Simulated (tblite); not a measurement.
Parent: `[CH:1]#[C:2][SiH2:3][SH:4]` with C2–Si3–S4–H -59°, C2H4SSi.

Computed geometry: GFN2-xTB, gas phase. One conformer each, not checked by frequencies here.

```csv
coordinate of the parent,value
C1≡C2,1.203 Å
C2–Si3,1.847 Å
Si3–S4,2.159 Å
C1–C2–Si3,178.2°
C2–Si3–S4,108.3°
```

**Question.** How does the shared frame change in `[CH:1]#[C:2][SiH2:3][S:4][CH2:5][CH3:6]` with C2–Si3–S4–C5 46°, Si3–S4–C5–C6 74°, C4H8SSi? Atoms pair as C1 = C1, C2 = C2, Si3 = Si3, S4 = S4 (parent first).

**Answer.** 
| parent | relative | value in the relative | change |
| --- | --- | --- | --- |
| C1≡C2 | C1≡C2 | 1.203 Å | 0.000 |
| C2–Si3 | C2–Si3 | 1.848 Å | +0.001 |
| Si3–S4 | Si3–S4 | 2.152 Å | -0.007 |
| C1–C2–Si3 | C1–C2–Si3 | 176.1° | -2.1 |
| C2–Si3–S4 | C2–Si3–S4 | 107.0° | -1.3 |

Of the parent's bonds, Si3–S4 changes most (-0.007 Å). Bonds of the relative outside the shared frame: S4–C5 1.830, C5–C6 1.516 Å.

**Question.** How does the shared frame change in `[CH:1]#[C:2][SiH2:3][S:4][c:5]1[cH:6][cH:7][cH:8][cH:9][cH:10]1` with C2–Si3–S4–C5 63°, Si3–S4–C5–C6 -5°, C8H8SSi? Atoms pair as C1 = C1, C2 = C2, Si3 = Si3, S4 = S4 (parent first).

**Answer.** 
```csv
parent,relative,value in the relative,change
C1≡C2,C1≡C2,1.203 Å,0.000
C2–Si3,C2–Si3,1.848 Å,+0.001
Si3–S4,Si3–S4,2.164 Å,+0.005
C1–C2–Si3,C1–C2–Si3,176.4°,-1.8
C2–Si3–S4,C2–Si3–S4,109.0°,+0.7
```

Of the parent's bonds, Si3–S4 changes most (+0.005 Å). Bonds of the relative outside the shared frame: S4–C5 1.769, C5–C6 1.387, C6–C7 1.384, C7–C8 1.384, C8–C9 1.386, C9–C10 1.381, C5–C10 1.392 Å.

**Question.** How does the shared frame change in `[CH:1]#[C:2][SiH2:3][S:4][CH:5]=[CH2:6]` with C2–Si3–S4–C5 -66°, Si3–S4–C5–C6 9°, C4H6SSi? Atoms pair as C1 = C1, C2 = C2, Si3 = Si3, S4 = S4 (parent first).

**Answer.** 
```
   parent   relative  value in the relative  change
    C1≡C2      C1≡C2                1.203 Å   0.000
   C2–Si3     C2–Si3                1.847 Å   0.000
   Si3–S4     Si3–S4                2.166 Å  +0.007
C1–C2–Si3  C1–C2–Si3                 177.3°    -0.9
C2–Si3–S4  C2–Si3–S4                 109.6°    +1.3
```

Of the parent's bonds, Si3–S4 changes most (+0.007 Å). Bonds of the relative outside the shared frame: S4–C5 1.751, C5=C6 1.322 Å.

**Question.** How does the shared frame change in `[CH:1]#[C:2][SiH2:3][S:4][CH2:5][CH2:6][CH3:7]` with C2–Si3–S4–C5 79°, Si3–S4–C5–C6 -70°, S4–C5–C6–C7 -175°, C5H10SSi? Atoms pair as C1 = C1, C2 = C2, Si3 = Si3, S4 = S4 (parent first).

**Answer.** 
| parent | relative | value in the relative | change |
| --- | --- | --- | --- |
| C1≡C2 | C1≡C2 | 1.203 Å | 0.000 |
| C2–Si3 | C2–Si3 | 1.850 Å | +0.003 |
| Si3–S4 | Si3–S4 | 2.152 Å | -0.007 |
| C1–C2–Si3 | C1–C2–Si3 | 177.3° | -0.9 |
| C2–Si3–S4 | C2–Si3–S4 | 110.3° | +2.0 |

Of the parent's bonds, Si3–S4 changes most (-0.007 Å). Bonds of the relative outside the shared frame: S4–C5 1.826, C5–C6 1.519, C6–C7 1.524 Å.

Cost: 5 timed runs behind this (GFN2-xTB geometry optimisation; inputs of 8 to 18 atoms) took 0.11 to 2.1 s of wall time each (median 0.8 s), on one thread of various Arm Neoverse and Intel Xeon processors. The hosts were shared with other jobs, which can slow a run.
